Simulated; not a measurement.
(Cl2In-mu-NHMe)3 (C3H12Cl6In3N3). The state is a singlet with charge 0. Geometry PBE-D4/def2-SVP, basis def2-TZVP.

```csv
run,HOMO (eV),LUMO (eV)
A,-7.32,-3.53
B,-8.73,-2.70
C,-10.96,-0.83
D,-7.70,-3.39
E,-7.48,-3.84
F,-10.07,-1.71
```

In the def2 sets In takes a core potential; there is no spin–orbit coupling. Single mean-field runs in def2-TZVP are fitted with def2-universal-jkfit.

The runs used CAM-B3LYP, LDA (SPW92), PBE, PBE0, r2SCAN, ωB97M-V. Estimate which is which.

A PBE (0 % exact exchange); B PBE0 (25 % exact exchange); C ωB97M-V (range-separated); D r2SCAN (0 % exact exchange); E LDA (SPW92) (0 % exact exchange); F CAM-B3LYP (range-separated). Exact exchange lowers occupied and raises empty levels; among semilocal functionals meta-GGAs tend to open the gap a little, and such runs are hard to tell apart. The gap grows from 3.64 eV (LDA (SPW92)) to 10.13 eV (ωB97M-V).

Timing: 6 timed runs behind this (inputs of 27 atoms) needed 5 to 16 s of wall time each (median 8 s), on one NVIDIA H100 GPU, with 2 threads of AMD EPYC 7R13. The hosts and some GPUs were shared, and the program was a development build.
